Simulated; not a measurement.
All-electron atom: Tl2+ in [Xe] 4f14 5d10 6s1.

Method: Dirac Kohn-Sham, PBE, spin-unpolarised, spherical densities, point nucleus; computed with a radial shooting solver on a logarithmic mesh with Libxc functionals.

Energy parts (eV):
| part | energy |
|---|---|
| total | -552061.93 |
| kinetic | 639995.80 |
| electron-nucleus | -1393916.16 |
| Hartree | 212238.64 |
| exchange-correlation | -10380.20 |

Orbitals (lengths in bohr, moments of r in powers of bohr):
| orbital | occ. | eigenvalue (eV) | <r^2> | small-component weight |
|---|---|---|---|---|
| 1s1/2 | 2 | -85508.49 | 0.0003686 | 9.53e-02 |
| 2s1/2 | 2 | -15225.97 | 0.005545 | 2.19e-02 |
| 2p1/2 | 2 | -14613.56 | 0.003911 | 2.20e-02 |
| 2p3/2 | 4 | -12547.54 | 0.005095 | 1.94e-02 |
| 3s1/2 | 2 | -3647.452 | 0.03596 | 7.36e-03 |
| 3p1/2 | 2 | -3371.897 | 0.03273 | 7.30e-03 |
| 3p3/2 | 4 | -2912.574 | 0.03909 | 6.55e-03 |
| 3d3/2 | 4 | -2459.087 | 0.02987 | 6.44e-03 |
| 3d5/2 | 6 | -2361.023 | 0.03160 | 6.24e-03 |
| 4s1/2 | 2 | -827.9485 | 0.1731 | 2.52e-03 |
| 4p1/2 | 2 | -709.3196 | 0.1760 | 2.42e-03 |
| 4p3/2 | 4 | -597.6512 | 0.2077 | 2.13e-03 |
| 4d3/2 | 4 | -404.3909 | 0.2170 | 1.93e-03 |
| 4d5/2 | 6 | -383.5623 | 0.2281 | 1.86e-03 |
| 5s1/2 | 2 | -148.5305 | 0.8645 | 6.61e-04 |
| 4f5/2 | 6 | -134.1225 | 0.2594 | 1.49e-03 |
| 4f7/2 | 8 | -129.5237 | 0.2667 | 1.46e-03 |
| 5p1/2 | 2 | -108.7747 | 1.001 | 5.74e-04 |
| 5p3/2 | 4 | -88.5672 | 1.212 | 4.83e-04 |
| 5d3/2 | 4 | -34.5090 | 2.071 | 2.94e-04 |
| 5d5/2 | 6 | -32.2562 | 2.229 | 2.74e-04 |
| 6s1/2 | 1 | -25.3670 | 5.811 | 1.03e-04 |

The highest occupied level is 6s1/2 at -25.367 eV. Summed over all electrons, <r^2> = 44.15 bohr^2, which gives a Langevin (diamagnetic) susceptibility term of -35 x 10^-6 cm^3/mol. For comparison, the ionisation energy in NIST's Atomic Spectra Database is 29.852 eV (measured). In exact Kohn-Sham theory the highest level is minus the ionisation energy, but local and semilocal functionals leave it too shallow, through self-interaction and a potential that decays too fast; potentials with the right tail come closer.

Beside tabulated values, note that spin-unpolarised runs miss the spin-polarisation part of the exchange energy of open shells.

Cost: the calculation behind this took 0.25 s on one thread (processor not recorded).
